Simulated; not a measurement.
All-electron atom: Fr18+ in [Xe] 4f14 5d1 (the NIST ground configuration). Method: non-relativistic Kohn-Sham, TPSS, spin-polarised, spherical densities, point nucleus; open shells are filled with parallel spins first (spin-orbit coupling, left out, can overturn this in heavy ions); meta-GGA in the generalised Kohn-Sham scheme; relativity is left out, which matters for an element this heavy; computed with a radial shooting solver on a logarithmic mesh with Libxc functionals.

Radial electron density D(r) = 4 pi r^2 rho(r):

r (bohr),D(r) (e/bohr),spin D(r)
0.001936,15.96,-0.0000535
0.002541,24.75,-0.0000829
0.003309,36.73,-0.000123
0.004343,52.92,-0.000176
0.005656,71.57,-0.000237
0.007423,91.18,-0.000299
0.009744,106.5,-0.000332
0.01269,112.6,-0.000270
0.01665,109.2,0.000151
0.02169,104.1,0.00185
0.02846,111.2,0.00822
0.03736,135.8,0.0280
0.04865,157.8,0.0753
0.06386,152.9,0.163
0.08315,134.9,0.251
0.1091,141.9,0.233
0.1433,152.3,0.0609
0.1865,119.7,0.0153
0.2448,94.60,0.352
0.3188,108.1,0.505
0.4185,86.95,0.0697
0.5449,42.66,0.232
0.7153,24.08,1.36
0.9388,13.74,1.50
1.222,3.614,0.591
1.605,0.2990,0.0747
2.089,0.007137,0.00280

D(r) has 4 maxima, at r = 0.0130, 0.0536, 0.135, 0.332 bohr, and minima at 0.0224, 0.0901, 0.241 bohr, inside which lie 1.93, 11.43, 30.73 electrons.

Cost: the run behind this took 0.21 s of wall time on one thread (processor not recorded).
